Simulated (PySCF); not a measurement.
Someone meant to run CCSD/STO-3G (PySCF) on H3O4Si, charge -1, singlet, at a GFN2-xTB geometry (a state made from the parent by changing its charge) (in this run its highest filled SCF level lies above zero, so its values depend strongly on the basis, on diffuse functions most of all).

Input for PySCF:
```python
from pyscf import gto, scf, cc

mol = gto.M(
    atom='''
O    -1.31458623    0.85705879    0.59934530
Si   -0.10770872    0.07022187    0.04910649
O    -0.46239347   -1.27023875   -0.90634213
O     0.95474061    0.92571550   -0.93823848
O     0.93878283   -0.58851749    1.19210076
H    -1.07793761   -1.02365804   -1.58764814
H     1.21195533    1.73324700   -0.50741603
H     0.44155444   -1.08483948    1.83264969
''',
    basis='sto-3g',
    charge=-1,
    verbose=4,
)

mf = scf.RHF(mol)
mf.max_cycle = 2
mf.kernel()

mycc = cc.CCSD(mf)
mycc.kernel()
print('E(CCSD) = %.10f' % mycc.e_tot)
mf.analyze()
```

What the program printed (banner, timings and long lists left out):

```
pop of  0 O 2s            1.82057
pop of  0 O 2px           1.45189
pop of  0 O 2py           1.62369
pop of  0 O 2pz           1.68859
pop of  1 Si 1s           2.00000
pop of  1 Si 2s           1.99997
pop of  1 Si 3s           1.08081
pop of  1 Si 2px          1.99940
pop of  1 Si 2py          1.99939
pop of  1 Si 2pz          1.99939
pop of  1 Si 3px          0.75678
pop of  1 Si 3py          0.74843
pop of  1 Si 3pz          0.74527
pop of  2 O 1s            1.99990
pop of  2 O 2s            1.69575
pop of  2 O 2px           1.64315
pop of  2 O 2py           1.65407
pop of  2 O 2pz           1.46329
pop of  3 O 1s            1.99990
pop of  3 O 2s            1.69575
pop of  3 O 2px           1.74206
pop of  3 O 2py           1.34693
pop of  3 O 2pz           1.67151
pop of  4 O 1s            1.99990
pop of  4 O 2s            1.69575
pop of  4 O 2px           1.61070
pop of  4 O 2py           1.69790
pop of  4 O 2pz           1.45190
pop of  5 H 1s            0.90581
pop of  6 H 1s            0.90581
pop of  7 H 1s            0.90581
 ** Mulliken atomic charges  **
charge of    0O =     -0.58467
charge of    1Si =      0.67056
charge of    2O =     -0.45615
charge of    3O =     -0.45615
charge of    4O =     -0.45615
charge of    5H =      0.09419
charge of    6H =      0.09419
charge of    7H =      0.09419

WARN: System has nonzero charge -1; the dipole moment is origin-dependent.
Location of origin: [0. 0. 0.]

Dipole moment(X, Y, Z, Debye):  0.22124, -0.14424, -0.10087
```

Why isn't this the intended calculation, and what should change?

The correlated step ran on an unconverged SCF. The run doesn't converge: `SCF not converged.`. Mend: converge the SCF first.
```diff
 mf = scf.RHF(mol)
-mf.max_cycle = 2
 mf.kernel()
```
The mended run converges to -582.76925 Eh.
